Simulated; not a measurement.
Cm71+, configuration [Ne] 3s2 3p4 3d7 4f2 (not the ground configuration). Method: scalar-relativistic Kohn-Sham, SCAN, spin-polarised, spherical densities, finite nucleus; open shells are filled with parallel spins first (spin-orbit coupling, left out, can overturn this in heavy ions); meta-GGA in the generalised Kohn-Sham scheme; Fermi nuclear charge, rms radius 5.8153 fm; computed with a radial shooting solver on a logarithmic mesh with Libxc functionals.

Unscreened Slater integrals over Kohn-Sham orbitals (eV). They are taken over the spin-up orbitals.

\begin{tabular}{lr}
integral & value \\ \hline
F0(4f,4f) & 104.75 \\
F2(4f,4f) & 57.779 \\
F4(4f,4f) & 38.349 \\
F6(4f,4f) & 28.282 \\
F0(4f,3d) & 126.21 \\
F2(4f,3d) & 48.666 \\
F4(4f,3d) & 27.763 \\
G1(4f,3d) & 47.873 \\
G3(4f,3d) & 28.803 \\
G5(4f,3d) & 20.117 \\
F0(4f,3p) & 124.17 \\
F2(4f,3p) & 53.884 \\
G2(4f,3p) & 43.544 \\
G4(4f,3p) & 29.337 \\
F0(4f,3s) & 124.93 \\
G3(4f,3s) & 33.781 \\
F0(3d,3d) & 198.82 \\
F2(3d,3d) & 102.66 \\
F4(3d,3d) & 66.384 \\
F0(3d,3p) & 185.69 \\
F2(3d,3p) & 89.159 \\
G1(3d,3p) & 95.587 \\
G3(3d,3p) & 63.935 \\
F0(3d,3s) & 188.36 \\
G2(3d,3s) & 79.037 \\
F0(3p,3p) & 178.36 \\
F2(3p,3p) & 88.691 \\
F0(3p,3s) & 180.20 \\
G1(3p,3s) & 117.46 \\
F0(3s,3s) & 182.51 \\
\end{tabular}

Derived for the open shells (J is the average intra-shell exchange parameter used in DFT+U). 3p: J = F2/5 = 17.74 eV. 3d: Racah B = F2/49 - 5 F4/441 = 1.342 eV, C = 35 F4/441 = 5.269 eV, C/B = 3.92, F4/F2 = 0.647, J = (F2 + F4)/14 = 12.07 eV. 4f: F4/F2 = 0.664, F6/F2 = 0.489, J = (286 F2 + 195 F4 + 250 F6)/6435 = 4.829 eV.

The calculation behind this took 0.15 s of wall time on one thread (processor not recorded).
